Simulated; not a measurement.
Ligand exchange: HBr + C3H8S → H2S + C3H7Br

Gas-phase species: HBr (hydrogen bromide), singlet; C3H8S `CC(C)S`, singlet; H2S (hydrogen sulfide) `S`, singlet; C3H7Br (2-bromopropane) `CC(C)Br`, singlet. The partners trade Br for SH: H–Br and C–SH bonds give way to H–SH and C–Br.

Shapes, held fixed at every level: PBE0-D4/def2-TZVP. Flexible molecules stand in one conformer, not always the lowest. Programs: an electronic-structure code. The zero-point and thermal change to 298 K, harmonic and unscaled (PBE0-D4/def2-TZVP), is +0.7 kJ/mol.

(1) Estimate the reaction enthalpy at 298 K.

## Answers

(1) From tabulated heats of formation (Active Thermochemical Tables, CRC Handbook of Chemistry and Physics, NIST-JANAF tables), ΔH(298 K) = -7.9 kJ/mol. Nearest: B2PLYP/def2-TZVPP (+0.9); farthest: CCSD(T)/def2-SVP (+12.5). 5 of 7 levels lie within 10 kJ/mol. The heats of C3H7Br (2-bromopropane) come from older tables and can be uncertain by 10 kJ/mol or more. Relativity is left out for Br. Outer-core shells of Br are correlated, in sets that cover them unevenly.

| level | kind | ΔH (kJ/mol) | computed − measured |
| --- | --- | --- | --- |
| HF/def2-SVP | Hartree–Fock | -4.1 | +3.7 |
| HF/def2-TZVPP | Hartree–Fock | -8.9 | -1.0 |
| PBE-D4/def2-TZVPP | GGA | -3.7 | +4.2 |
| B2PLYP/def2-TZVPP | double hybrid | -6.9 | +0.9 |
| MP2/def2-SVP | perturbation theory | +4.2 | +12.0 |
| CCSD(T)/def2-SVP | coupled cluster or CI | +4.6 | +12.5 |
| CCSD(T)/def2-TZVPP | coupled cluster or CI | -6.0 | +1.8 |

Time and hardware: 20 timed runs behind this (inputs of 2 to 12 atoms) took 0.15 s to 3.1 min of wall time each (median 2.7 s), on 2 to 4 threads of AMD EPYC 7R13 or Arm Neoverse V1 (where recorded). Among them: PBE-D4/def2-TZVPP single point (4 runs), 0.2 to 2.6 s each; PBE0-D4/def2-TZVP vibrational analysis (4 runs), 2.9 s to 2.5 min each. Each time covers all that its run computed. Some hosts were shared with other jobs. The program was a development build.
